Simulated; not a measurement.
Gd V, 60 electrons, occupied as [Xe] 4f6.

Method: scalar-relativistic Kohn-Sham, PBE, spin-polarised, spherical densities, point nucleus; open shells are filled with parallel spins first (spin-orbit coupling, left out, can overturn this in heavy ions); computed with a radial shooting solver on a logarithmic mesh with Libxc functionals.

Energy parts (eV):
part                      energy
total                 -306628.27
kinetic                329298.65
electron-nucleus      -745281.53
Hartree                116085.04
exchange-correlation    -6730.44

Orbitals (lengths in bohr, moments of r in powers of bohr):
orbital	occ.	eigenvalue (eV)	<r^4>
1s down	1	-50150.36	1.140e-06
1s up	1	-50150.36	1.140e-06
2s up	1	-8319.042	0.0001815
2s down	1	-8318.996	0.0001815
2p up	3	-7407.511	0.0001357
2p down	3	-7407.479	0.0001356
3s up	1	-1882.050	0.007036
3s down	1	-1879.601	0.007011
3p up	3	-1599.721	0.007382
3p down	3	-1597.283	0.007350
3d up	5	-1226.931	0.005900
3d down	5	-1225.063	0.005863
4s up	1	-418.2830	0.1713
4s down	1	-412.6386	0.1715
4p up	3	-325.0206	0.2235
4p down	3	-319.4305	0.2242
4d up	5	-195.9953	0.3456
4d down	5	-190.4835	0.3504
5s up	1	-92.2405	4.944
5s down	1	-89.5570	5.232
5p up	3	-67.9922	8.529
5p down	3	-66.0058	9.120
4f up	6	-55.5334	1.416
4f down	0	-50.5033	1.700

The highest occupied level is 4f up at -55.533 eV. Summed over all electrons, <r^2> = 31.98 bohr^2, which gives a Langevin (diamagnetic) susceptibility term of -25.3 x 10^-6 cm^3/mol. Spin moment in Bohr magnetons: 6.

Timing: the calculation behind this needed 0.36 s on one thread (processor not recorded).
